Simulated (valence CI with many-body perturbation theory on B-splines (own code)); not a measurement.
**Which ion has this spectrum?**

A relativistic CI+MBPT calculation for an atom or ion with 14 electrons gives these levels (× 10³ cm⁻¹):

```tsv
J	Parity	E	g
0	even	0.00	
1	even	16716	1.47
2	even	16817	1.14
2	odd	19190	1.46
1	odd	19450	1.02
2	odd	19487	0.75
1	odd	20180	0.91
1	even	22027	0.46
2	even	22129	1.08
2	odd	23021	1.26
3	odd	23056	1.08
3	even	25505	1.31
2	even	25696	1.03
2	even	33652	1.30
```

The energies are calculated, and their last digits are not significant.

Question: Which is it?
A. Bh93+
B. Rf90+
C. Db91+
D. No88+

Answer: C. Db91+, ground level (3s^2 3p1/2^2) J=0.

Time and hardware: the calculation behind this took 3.6 min on one thread of Arm Neoverse V1. The host was shared with other jobs.
